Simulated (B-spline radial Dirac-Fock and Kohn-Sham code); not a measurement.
## X-ray emission lines of Md

System: the free mendelevium atom in the configuration [Rn] 5f13 7s2.

The computed values come from an atomic code on a B-spline grid: Dirac-Fock energy differences between relaxed states, corrected for Breit and QED terms. A line energy is the difference of two single-hole energies; the list is a selection of electric-dipole transitions between resolved j subshells. Electron correlation is not included.

```
        line  energy (keV)  wavelength (Å)  tabulated (keV)  difference (eV)
 Kβ2' (K-N3)       144.093        0.086044          145.102          -1008.8
Kβ2'' (K-N2)       143.696        0.086283          144.710          -1014.4
  Kβ1 (K-M3)       139.959        0.088586          140.974          -1014.7
  Kβ3 (K-M2)       138.513        0.089511          139.525          -1012.1
  Kα1 (K-L3)       124.166        0.099853          125.170          -1003.7
  Kα2 (K-L2)       118.084         0.10500          119.088          -1004.2
 Lγ4 (L1-O3)        28.110         0.44107           28.115             -5.4
 Lγ6 (L2-O4)        27.277         0.45453           27.284             -6.6
 Lγ3 (L1-N3)        26.969         0.45973           26.963             +5.6
 Lγ2 (L1-N2)        26.571         0.46661           26.571              0.0
 Lγ1 (L2-N4)        26.328         0.47092           26.333             -4.8
 Lγ5 (L2-N1)        25.408         0.48797           25.414             -5.9
```

The tabulated energies are for the element in its standard state (xraylib 4.2 line table). The largest relative deviation is 0.84 %.
